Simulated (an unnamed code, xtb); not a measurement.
## Relative energy of two structures of C3H2FNa

We compare I, a singlet given by its coordinates, with II, `FCC#[C][Na]`, a singlet. Both are isolated molecules in the gas phase, relaxed with PBE0-D3(BJ)/def2-SVP.

I (Å):

```yaml
atoms:
  - { symbol: C, position_ang: [-0.6404, 2.0988, 0.8078] }
  - { symbol: C, position_ang: [-1.8177, 1.4857, 0.6243] }
  - { symbol: C, position_ang: [-1.0077, 0.8774, 1.6046] }
  - { symbol: F, position_ang: [-0.1970, -0.3373, 1.2191] }
  - { symbol: Na, position_ang: [1.3241, 1.0124, 0.4267] }
  - { symbol: H, position_ang: [-2.7566, 1.4435, 0.0715] }
  - { symbol: H, position_ang: [-1.1273, 0.7536, 2.6876] }
```

Close contacts (Å): C1–C2 1.34, C1–C3 1.50, C1–Na5 2.28, C2–C3 1.41, C3–F4 1.51, C3–Na5 2.62, F4–Na5 2.18, C2–H6 1.09, C3–H7 1.10.

II (Å):

```yaml
atoms:
  - { symbol: C, position_ang: [1.5299, -2.3156, 1.6207] }
  - { symbol: C, position_ang: [0.3502, -2.2389, 1.9717] }
  - { symbol: C, position_ang: [-1.0427, -2.1343, 2.3742] }
  - { symbol: F, position_ang: [-1.4058, -3.0852, 3.3105] }
  - { symbol: Na, position_ang: [3.6691, -2.5939, 1.1020] }
  - { symbol: H, position_ang: [-1.2475, -1.1398, 2.8125] }
  - { symbol: H, position_ang: [-1.7103, -2.2546, 1.5008] }
```

Quicker runs give these differences E(II) − E(I): GFN2-xTB −5.7 kcal/mol; HF/STO-3G −13.4 kcal/mol (at GFN2-xTB geometries); r2SCAN-D4/def2-SVP −5.5 kcal/mol (at GFN2-xTB geometries).

**Question.** Estimate E(II) − E(I) at the level CCSD(T)/def2-SVP + ΔMP2/def2-TZVPP.

**Answer.** Calculated at CCSD(T)/def2-SVP + ΔMP2/def2-TZVPP: E(II) − E(I) = −13.1 kcal/mol, so structure II lies lower.

Level by level:

| level | geometry | E(II) − E(I) (kcal/mol) | departure from the last row (kcal/mol) | job, with rough time for the two |
| --- | --- | --- | --- | --- |
| GFN2-xTB | GFN2-xTB | −5.7 | +7.4 | optimisation |
| HF/STO-3G | GFN2-xTB | −13.4 | −0.3 | single point, 0.34 s |
| r2SCAN-D4/def2-SVP | GFN2-xTB | −5.5 | +7.6 | single point, 5.5 s |
| PBE0-D3(BJ)/def2-SVP | PBE0-D3(BJ)/def2-SVP | −3.0 | +10.1 | optimisation, 48 s |
| HF/def2-SVP | PBE0-D3(BJ)/def2-SVP | −14.4 | −1.3 | part of the CCSD(T) run |
| MP2/def2-SVP | PBE0-D3(BJ)/def2-SVP | −7.5 | +5.6 | part of the CCSD(T) run |
| CCSD(T)/def2-SVP | PBE0-D3(BJ)/def2-SVP | −8.5 | +4.6 | single point |
| CCSD(T)/def2-SVP + ΔMP2/def2-TZVPP | PBE0-D3(BJ)/def2-SVP | −13.1 |  | single point, 26 s |

None of the levels shown reverses the order. The largest departure from CCSD(T)/def2-SVP + ΔMP2/def2-TZVPP is that of PBE0-D3(BJ)/def2-SVP, 10.1 kcal/mol. The last row adds to CCSD(T) the change of the MP2 difference between the two basis sets, here −4.6 kcal/mol, a large step that makes the value less sure.

With harmonic frequencies from PBE0-D3(BJ)/def2-SVP (ideal gas, rigid rotor, one conformer each, 298.15 K, 1 atm): on the last row, ΔE + ΔZPE = −12.3, ΔH = −11.9, ΔG = −13.4 kcal/mol.

The correlated steps freeze 5 core orbitals; the last core shell of Na is correlated, in a basis made for valence electrons. Mirror images aren't counted in ΔG. Run with the unnamed code, xtb 6.7.1; the last row on 1 thread of Arm Neoverse V1 on a shared host.

Wall times with 7 atoms in the input: unnamed code (12 runs), 0.16 to 97 s each. They ran on one thread of Arm Neoverse V1. The times give a sense of scale. The machines were shared with other jobs. The unnamed code was a development build.
